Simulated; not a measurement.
Reactions of AlCl2H3OSi, SMILES `[SiH3][O][Al]([Cl])[Cl]`.

Program: an electronic-structure code. Geometries: PBE0-D4/def2-TZVP. ΔE: electronic, gas phase. CCSD(T)/CBS adds triple-zeta CCSD(T) − MP2 to the extrapolated MP2 energy (def2 sets, frozen cores). This one scheme is used for every species. DFT in def2-TZVPP. B3LYP here is the variant with VWN-RPA as its local correlation; programs differ in this. For Se outer-core shells are correlated without core-valence functions, which leaves a few kJ/mol of doubt a bond. Scalar relativity is left out up to krypton. Each species was taken in one conformer, which may not be the lowest.

```
                                                                                 reaction  CCSD/CBS(def2) (kJ/mol)  B3LYP-D4 (kJ/mol)  CCSD(T)/CBS(def2) (kJ/mol)
                     `[SiH3][O][Al]([Cl])[Cl]` + CH₃SH → `C[S][Al]([Cl])[Cl]` + `O[SiH3]`                       54                 52                          49
`[SiH3][O][Al]([Cl])[Cl]` + `C[SiH2]C(N)F` → `[CH3][Al]([Cl])[O][SiH3]` + `NC(F)[SiH2]Cl`                       55                 50                          53
           `[SiH3][O][Al]([Cl])[Cl]` + `C=C(F)S` → `C=C(F)S[SiH3]` + `[OH][Al]([Cl])[Cl]`                       52                 50                          47
                 `[SiH3][O][Al]([Cl])[Cl]` + `CCSS` → `CCSS[SiH3]` + `[OH][Al]([Cl])[Cl]`                       54                 51                          48
`[SiH3][O][Al]([Cl])[Cl]` + `CC[SiH2][SeH]` → `[SiH3]C[SiH2][SeH]` + `C[O][Al]([Cl])[Cl]`                      158                150                         155
                        `[SiH3][O][Al]([Cl])[Cl]` + H₂S → `[SiH3][O][Al]([SH])[Cl]` + HCl                       47                 45                          44
                                     `[SiH3][O][Al]([Cl])[Cl]` → `[OH][Al]([Cl])[SiH2]Cl`                      170                164                         166
```

Largest T1 diagnostic: 0.013, for `C=C(F)S[SiH3]`.

Wall-clock times of runs on species here (2 to 13 atoms): PBE0-D4/def2-TZVPP single point (19 runs), 0.2 to 17 s each on 2 to 4 threads; CCSD(T)/def2-TZVPP single point (19 runs), 0.25 s to 7 min each on 2 to 4 threads, plus one NVIDIA H100 GPU for one of the runs. They ran on various AMD EPYC, Arm Neoverse and Intel Xeon processors (where recorded). Some hosts and some GPUs were shared, so the times are rough. The program was a development build.
